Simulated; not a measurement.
The numbers below are computed, except where a source is named.
All-electron atom: Pa2+ in [Rn] 5f2 6d1 (the NIST ground configuration).

Code: a radial shooting solver on a logarithmic mesh with Libxc functionals. Model: scalar-relativistic Kohn-Sham, PBE, spin-polarised, spherical densities, point nucleus; open shells are filled with parallel spins first (spin-orbit coupling, left out, can overturn this in heavy ions); hard spherical wall at 12 bohr.

Energy parts (eV):
total: -740293.14
kinetic: 867845.63
electron-nucleus: -1870499.26
Hartree: 274943.18
exchange-correlation: -12582.70

Orbitals (lengths in bohr, moments of r in powers of bohr; <r^-3> diverges for s and p1/2; r(max) is where P^2 peaks):
orbital  occ.  eigenvalue (eV)       <r^4>    r(max)   <1/r>  <r^-3>
1s up       1        -113067.6   2.068e-07  0.008273   120.7       -
1s down     1        -113067.6   2.068e-07  0.008273   120.7       -
2s up       1        -21062.28  0.00002849   0.04907   28.41       -
2s down     1        -21062.27  0.00002849   0.04907   28.41       -
2p up       3        -17553.46  0.00002574   0.04184   23.82   45380
2p down     3        -17553.45  0.00002574   0.04184   23.82   45380
3s up       1        -5306.730    0.001007    0.1388   10.48       -
3s down     1        -5306.573    0.001007    0.1388   10.48       -
3p up       3        -4330.458    0.001194    0.1414   9.181   10960
3p down     3        -4330.295    0.001194    0.1414   9.181   10960
3d up       5        -3472.133   0.0009210    0.1156   8.530    1229
3d down     5        -3472.001   0.0009210    0.1156   8.530    1229
4s up       1        -1351.617     0.02050    0.3095   4.565       -
4s down     1        -1351.503     0.02050    0.3095   4.564       -
4p up       3        -1032.737     0.02840    0.3304   4.023    2863
4p down     3        -1032.642     0.02840    0.3304   4.022    2863
4d up       5        -707.8430     0.03592    0.3337   3.633   291.8
4d down     5        -707.7397     0.03591    0.3337   3.633   291.8
4f up       7        -361.7191     0.04256    0.2908   3.287   64.73
4f down     7        -361.5589     0.04251    0.2908   3.287   64.73
5s up       1        -307.6843      0.3792    0.6462   2.045       -
5s down     1        -307.1205      0.3777    0.6459   2.047       -
5p up       3        -210.0476      0.6278    0.7182   1.764   663.7
5p down     3        -209.2870      0.6245    0.7177   1.767   666.1
5d up       5        -106.3472       1.329    0.8156   1.455   54.48
5d down     5        -105.3521       1.318    0.8145   1.459   54.79
5f up       2         -15.6223       18.59     1.112  0.8704   4.779
5f down     0         -14.3192       19.07     1.108  0.8719   4.816
6s up       1         -59.1077       9.228     1.384  0.8712       -
6s down     1         -57.7470       9.217     1.383  0.8717       -
6p up       3         -35.7688       21.62     1.653  0.6966   107.2
6p down     3         -34.4074       21.82     1.652  0.6960   107.0
6d up       1         -14.4794       124.1     2.329  0.4549   4.873
6d down     0         -13.2858       129.6     2.344  0.4495   4.715
6f up       0          -4.4297        2079     5.649  0.2055  0.2649
7s up       0         -14.9794       284.4     3.244  0.3543       -
7s down     0         -13.9670       285.8     3.275  0.3521       -
7p up       0         -10.2409       718.1     4.163  0.2767   16.64

The highest occupied level is 6d up at -14.479 eV. The configuration is held as typed, so some empty levels lie below it. Summed over all electrons, <r^2> = 62.32 bohr^2, which gives a Langevin (diamagnetic) susceptibility term of -49.4 x 10^-6 cm^3/mol.

The calculation behind this took 0.5 s on one thread (processor not recorded).
